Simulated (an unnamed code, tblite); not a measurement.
Forces on Nb2C2 at its PBE-D4/def2-TZVP geometry. The state is a singlet with charge 0.

In the def2 sets Nb takes a core potential; there is no spin–orbit coupling. The xTB rows come from tblite. At r2SCAN-D4/def2-TZVP the restricted singlet is unstable: a solution with broken spin symmetry lies lower. At PBE0-D4/def2-TZVP a triplet of charge 0 lies 0.14 eV below the restricted singlet, each at its own geometry. The structure comes from a short search, and lower isomers may exist.

GFN1-xTB (tblite), largest force 4.23 eV/Å:

```xyz
4
positions Å, forces eV/Å
Nb   -0.356   -1.005   -0.707   -1.255   -3.235   -2.413
Nb    0.096    1.211    0.404    0.229    4.016    1.227
C    -0.953   -0.285    0.957   -1.927   -0.801    2.404
C     1.213    0.080   -0.653    2.953    0.021   -1.218
```

GFN2-xTB (tblite), largest force 8.23 eV/Å:

```
Nb -2.518 -6.202 -4.788
Nb 0.359 7.881 2.277
C -2.663 -1.470 4.035
C 4.822 -0.209 -1.524
```

r2SCAN-D4/def2-TZVP (unnamed code), largest force 0.48 eV/Å:

```
Nb 0.126 0.366 0.260
Nb -0.037 -0.460 -0.149
C 0.184 0.086 -0.227
C -0.273 0.008 0.115
```

Wall times with 4 atoms in the input: r2SCAN-D4/def2-TZVP single point in the unnamed code, 3.6 s on 4 threads, on Arm Neoverse V1. The hosts were shared, so the times are rough. The unnamed code was a development build.
